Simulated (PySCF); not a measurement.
Ga(Cl)3(SH2) (Cl₃GaH₂S), SMILES S.[Ga]([Cl])([Cl])[Cl] (of its parts, which are bonded in the computed structure), neutral, multiplicity 1.

The structure is a stationary point at ωB97X-D3(BJ)/def2-SVP. The geometry has at least one imaginary mode, so it is a saddle point at that level. The structure was generated by enumeration; whether it is a known compound was not checked.

All values below come from PySCF with TDA-PBE/def2-SVPD.

Vertical excitations. 

```csv
state,energy (eV),λ (nm),f,main pairs
S1,5.43,229,0.000,HOMO→LUMO 99 %
S2,5.54,224,0.000,HOMO→LUMO+1 100 %
S3,5.69,218,0.013,"HOMO−1→LUMO 67 %, HOMO−2→LUMO 24 %"
S4,5.74,216,0.007,HOMO−3→LUMO 90 %
S5,5.79,214,0.002,"HOMO−1→LUMO+1 80 %, HOMO−2→LUMO+1 16 %"
S6,5.80,214,0.001,HOMO→LUMO+2 95 %
S7,5.81,214,0.046,"HOMO−2→LUMO 41 %, HOMO−3→LUMO+1 26 %, HOMO−1→LUMO 15 %"
S8,5.84,212,0.007,"HOMO−2→LUMO+1 47 %, HOMO−5→LUMO 30 %, HOMO−1→LUMO+1 12 %"
S9,5.85,212,0.036,"HOMO−3→LUMO+1 37 %, HOMO−4→LUMO 24 %, HOMO−2→LUMO 19 %, HOMO−5→LUMO+1 6 %"
S10,5.89,210,0.031,"HOMO−4→LUMO 57 %, HOMO−3→LUMO+1 26 %"
T1,5.17,240,0,HOMO→LUMO 100 %
T2,5.37,231,0,HOMO−1→LUMO 93 %
T3,5.43,228,0,HOMO−2→LUMO 93 %
T4,5.45,227,0,HOMO−3→LUMO 99 %
```
Triplets are in the Tamm–Dancoff approximation.
